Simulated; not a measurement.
Geometry optimisation, DFT PBEsol, scalar-relativistic, plane waves, PAW.

Input file:

```yaml
crystal:
  lattice:
    - [5.048742, 0.0, 0.0]
    - [2.524371, 4.372339, 0.0]
    - [0.0, 0.0, 15.676426]
  atoms:
    - { symbol: H, position: [0.1666667, 0.1666667, 0.0637901] }
    - { symbol: H, position: [0.6666667, 0.1666667, 0.0637901] }
    - { symbol: H, position: [0.1666667, 0.6666667, 0.0637901] }
    - { symbol: H, position: [0.6666667, 0.6666667, 0.0637901] }
    - { symbol: C, position: [0.1666667, 0.1666667, 0.1339591] }
    - { symbol: C, position: [0.6666667, 0.1666667, 0.1339591] }
    - { symbol: C, position: [0.1666667, 0.6666667, 0.1339591] }
    - { symbol: C, position: [0.6666667, 0.6666667, 0.1339591] }
    - { symbol: C, position: [-0.1666667, 0.3333333, 0.1668292] }
    - { symbol: C, position: [0.3333333, 0.3333333, 0.1668292] }
    - { symbol: C, position: [-0.1666667, 0.8333333, 0.1668292] }
    - { symbol: C, position: [0.3333333, 0.8333333, 0.1668292] }
    - { symbol: C, position: [-0.1666667, 0.3333333, 0.2654394] }
    - { symbol: C, position: [0.3333333, 0.3333333, 0.2654394] }
    - { symbol: C, position: [-0.1666667, 0.8333333, 0.2654394] }
    - { symbol: C, position: [0.3333333, 0.8333333, 0.2654394] }
    - { symbol: C, position: [0.0, 0.0, 0.2983094] }
    - { symbol: C, position: [0.5, 0.0, 0.2983094] }
    - { symbol: C, position: [0.0, 0.5, 0.2983094] }
    - { symbol: C, position: [0.5, 0.5, 0.2983094] }
    - { symbol: C, position: [0.0832994, 0.2986651, 0.3799607], spin: 1.0 }
magnetization:
  spin_polarized: true
basis:
  ecutwfc: 420.0
kpoints:
  mp_grid: { grid: [3, 3, 1] }
hamiltonian:
  xc: pbesol
  pseudopotentials: { kind: paw, paw: { folder: soft_1 } }
scf:
  occupations: { method: gaussian, width: 0.02 }
  lower_state_search: "off"
relax:
  f_tol: 0.03
  max_steps: 60
  adjacent_minimum: "off"
  constraints: [{ sites: [0, 1, 2, 3, 4, 5, 6, 7, 8, 9, 10, 11] }]
output:
  write_density: true
  write_potential: true
  elf: true
  volumetric_format: npy
```

Run as:

```bash
$ dft run input.yaml --threads 2 --pin off --max-ram 5120MiB --backend cpu --events-out ev --progress --plain --runs-dir out
```

Task: Where does it end, and by what steps?

Result: The run converged. Limits of this set-up: thin slab, slab without dipole correction, PAW files made for another functional. After 7 steps the energy has fallen by 2.423 eV; C21 moved furthest, 0.64 Å. Joined: C17–C21 (2.17 → 1.65 Å), C18–C21 (2.27 → 1.65 Å).

```
step  energy less start (eV)  largest force component (eV/Å)  accepted
   0                  0.0000                           4.298       yes
   1                 -1.1921                           2.483       yes
   2                 -1.9191                           1.418       yes
   3                 -2.3328                           1.213       yes
   4                 -2.3231                           1.100        no
   5                 -2.4065                           0.550       yes
   6                 -2.4223                           0.093       yes
   7                 -2.4230                           0.028       yes
```

```xyz
21
Lattice="5.0487 0.0000 0.0000 2.5244 4.3723 0.0000 0.0000 0.0000 15.6764" Properties=species:S:1:pos:R:3
H 1.262 0.729 1.000
H 3.787 0.729 1.000
H 2.524 2.915 1.000
H 5.049 2.915 1.000
C 1.262 0.729 2.100
C 3.787 0.729 2.100
C 2.524 2.915 2.100
C 5.049 2.915 2.100
C 0.000 1.457 2.615
C 2.524 1.457 2.615
C 1.262 3.644 2.615
C 3.787 3.644 2.615
C -0.021 1.470 4.134
C 2.545 1.470 4.134
C 1.262 3.644 4.507
C 3.787 3.619 4.134
C 0.095 0.055 4.729
C 2.429 0.055 4.729
C 1.262 2.076 4.729
C 3.787 2.186 4.510
C 1.262 0.729 5.684
```

Run time: 2.3 min on 2 threads of Arm Neoverse V1, on a shared host, peak memory 0.63 GiB.
